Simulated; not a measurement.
C$_{2}$H$_{9}$BSSi (`CBS[SiH2]C`). The species carries charge 0 and has multiplicity 1.

```
atom   x (Å)   y (Å)   z (Å)
  C1   1.031  -2.575  -0.632
  B2   0.656  -1.075  -0.446
  S3   0.976  -0.235   1.103
 Si4   0.193   1.717   0.630
  C5  -1.661   1.679   0.454
  H6   1.477  -3.050   0.243
  H7   1.726  -2.674  -1.475
  H8   0.141  -3.143  -0.925
  H9   0.150  -0.458  -1.342
 H10   0.837   2.203  -0.617
 H11   0.600   2.593   1.759
 H12  -1.955   1.013  -0.361
 H13  -2.043   2.680   0.235
 H14  -2.128   1.324   1.375
```

Q: What are the harmonic wavenumbers in cm⁻¹ at PBE0-D4/def2-TZVP (finite differences of forces, unscaled)? (Estimate.)

A: The calculation gave: 58, 109, 118, 126, 175, 204, 307, 480, 506, 661, 668, 691, 700, 746, 873, 884, 901, 905, 947, 1035, 1166, 1274, 1321, 1444, 1448, 1449, 1449, 2222, 2228, 2586, 3030, 3051, 3087, 3136, 3136, 3146.

Q: Is this a minimum?

A: Yes, all 36 modes are real.

Q: Give the ideal-gas thermochemistry at 298.15 K and 1 bar (rigid rotor, harmonic oscillator; point group C1, symmetry number 1).

A: Zero-point energy 276.7 kJ/mol; H(298) − E = 302.1 kJ/mol; entropy 381.6 J/(mol·K), of which translation 166.8, rotation 115.8, vibration 99.1; G(298) − E = 188.4 kJ/mol. Modes under 100 cm⁻¹ are hindered rotations or soft bends, so the harmonic entropy is rough.

Q: Rotational constants (cm⁻¹)?

A: 0.1969, 0.05108, 0.04491.

Wall times of runs on this molecule (14 atoms): PBE0-D4/def2-TZVP relaxation, 25 s; PBE0-D4/def2-TZVP vibrational analysis, 4.5 min. They ran on 4 threads of Arm Neoverse V2 (where recorded). Some hosts were shared with other jobs. The program was a development build.
